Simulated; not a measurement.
A set of 12 reactions (atomization), with CCSD(T)/CBS values in kJ/mol:

```csv
reaction,ΔE
`CN/C=C/C(=O)C(C)C` → 7 C• + 13 H• + N• + O•,9113.6
`N[SiH](Cl)[InH2]` → Cl• + 5 H• + In• + N• + Si•,2542.1
`O[SiH](Cl)[SiH2][SiH3]` → Cl• + 7 H• + O• + 3 Si•,3793.5
`C/C=N/C[SiH3]` → 3 C• + 9 H• + N• + Si•,5178.7
`O[SiH2]B([SiH3])[SiH3]` → B• + 9 H• + O• + 3 Si•,4376.4
`NC1CO[SiH2]1` → 2 C• + 7 H• + N• + O• + Si•,4462.6
`C[O][In]([OH])[F]` → C• + F• + 4 H• + In• + 2 O•,3141.3
`C1COCOCCO1` → 5 C• + 10 H• + 3 O•,7288.3
`c1ccc2nc3ccccc3nc2c1` → 12 C• + 8 H• + 2 N•,11239.7
`CCC(C)(C)C(C)=O` → 7 C• + 14 H• + O•,9024.0
`CN[SiH](P)S` → C• + 8 H• + N• + P• + S• + Si•,4285.1
`C[NH][Sn]([Cl])([NH]C)[NH]C` → 3 C• + Cl• + 12 H• + 3 N• + Sn•,7068.7
```

Program: an electronic-structure code. Geometries: PBE0-D4/def2-TZVP. ΔE: electronic, gas phase. CBS: MP2 limit from def2 TZ/QZ plus the TZ coupled-cluster correction, frozen cores. This one scheme is used for every species, atoms too. For atomizations the MP2-based limit and the directly extrapolated one differ by several kJ/mol either way, and by 10 to 25 for some Ge, Se and Sn compounds, so smaller differences from it don't rank the levels. Double bonds are as drawn, so ΔE can hold a change between cis and trans. DFT in def2-TZVPP. Open shells (•) are unrestricted, without spin–orbit coupling. Spin–orbit coupling would lower the free atoms: a little for B, C, Cl, F, O, S, Si; strongly for In, Sn. Elements past krypton have def2 core potentials. Bonds to In, Sn are less sure, by a few kJ/mol each and by 10 to 20 or more in all where they break to atoms, as the def2 sets lack core-valence functions. One conformer a species, not always the lowest.

Question: Give the mean, mean absolute and largest difference (level minus CCSD(T)/CBS, kJ/mol) for: BLYP-D4, BHLYP-D4, ωB97M-V, B2PLYP, revPBE, BLYP, PBE0, LC-ωPBE, CCSD(T)/def2-SVP, HF/def2-TZVPP, CCSD(T)/def2-TZVPP, HF/def2-QZVPP, MP2/def2-QZVPP, CCSD/CBS(def2). (Estimate.)

Answer: the program gave:
```csv
level,mean,mean absolute,largest
BLYP-D4,0.2,39.2,175.0
BHLYP-D4,-171.2,171.2,-332.8
ωB97M-V,19.2,26.6,85.9
B2PLYP,-65.4,65.4,-110.7
revPBE,-120.1,127.6,-193.1
BLYP,-83.0,83.0,-143.1
PBE0,-2.8,63.1,250.5
LC-ωPBE,-13.7,36.3,98.7
CCSD(T)/def2-SVP,-321.8,321.8,-482.3
HF/def2-TZVPP,-1671.0,1671.0,-3187.4
CCSD(T)/def2-TZVPP,-159.4,159.4,-292.3
HF/def2-QZVPP,-1662.3,1662.3,-3176.1
MP2/def2-QZVPP,31.0,61.4,305.3
CCSD/CBS(def2),-96.8,96.8,-269.7
```

The largest T1 diagnostic in the set is 0.017, for `C[O][In]([OH])[F]` (customary mark 0.02).

CCSD(T)/CBS is a level of theory with its own doubt, and the functionals carry their triple-zeta basis error, so these figures describe this set and don't rank the functionals.

Wall-clock times of runs on species here (9 to 22 atoms): BLYP-D4/def2-TZVPP single point (12 runs), 1.1 to 5.5 s each on 2 to 4 threads, plus one NVIDIA H100 GPU for 5 of the runs; PBE0-D4/def2-TZVPP single point (12 runs), 1.6 to 6 s each on 2 to 4 threads, plus one NVIDIA H100 GPU for 5 of the runs; MP2/def2-QZVPP single point (12 runs), 5.5 to 44 s each on 2 to 4 threads, plus one NVIDIA H100 GPU for 5 of the runs; PBE0-D4/def2-TZVP vibrational analysis (7 runs), 91 s to 4.7 min each on 4 threads. They ran on various AMD EPYC, Arm Neoverse and Intel Xeon processors. The hosts and some GPUs were shared, so the times are rough. The program was a development build.
